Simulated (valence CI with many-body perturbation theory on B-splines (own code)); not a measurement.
Questions on Th84+

Method: relativistic CI+MBPT: four valence electrons over a frozen Dirac-Fock core [He], radial functions for each j: 11 s, 11 p, 9 d, 7 f, 5 g, 2 h, 1 i, with the one-electron correlation potential Σ1 (screened to all orders), the two-electron term Σ2, the three-electron term Σ3, Breit, model QED; selected single and double excitations, second order for the rest (own B-spline code, finite nucleus).

No measured spectrum was set against this ion. As an estimate, large intervals hold to a few tenths of a per cent, small ones and those within an open d or f shell to about a per cent. Among the levels kept, up to 310 cm⁻¹ of a level comes from second order outside the variational space, and about a tenth of that is noise between levels of different J, which matters for small intervals.

Levels are named by their leading jj configuration (3d3/2^4 stands for four electrons in 3d with j = 3/2), which in mixed levels can hold well under half, so a name can repeat and another be missing.

Rates and lifetimes use the calculated energies. Strong lines usually hold to 10 to 20 %, long lifetimes can be off by a factor of two.

Question: What is the ground level?

Answer: (2s^2 2p1/2^2) J=0, composition 68 % 2s2 2p2 3P + 32 % 2s2 2p2 1S.

Question: Where does the other parity begin?

Answer: At (2s 2p1/2^2 2p3/2) J=2, 4004 eV.

Question: What is the ionisation energy?

Answer: 29414 eV; NIST lists 29410 ± 200 eV (theoretical).

Question: What are the static dipole polarisabilities of the lowest levels?

Answer: (2s^2 2p1/2^2) J=0 2.20e-05 bohr³, of which the core gives 8.17e-08.

Question: Among levels below 22121 eV, which E1 lines absorb most strongly from the ground level?

Answer: to (2s^2 2p1/2 3d3/2) J=1 at 0.06858 nm, f = 0.994; to (2s 2p1/2^2 2p3/2) J=1 at 0.3010 nm, f = 0.386; to (2s 2p1/2^2 3p1/2) J=1 at 0.07172 nm, f = 0.291.

Time and hardware: the run behind this needed 2.7 min on one thread of AMD EPYC 9R45 (Zen 5). The host was shared, so the time is rough.
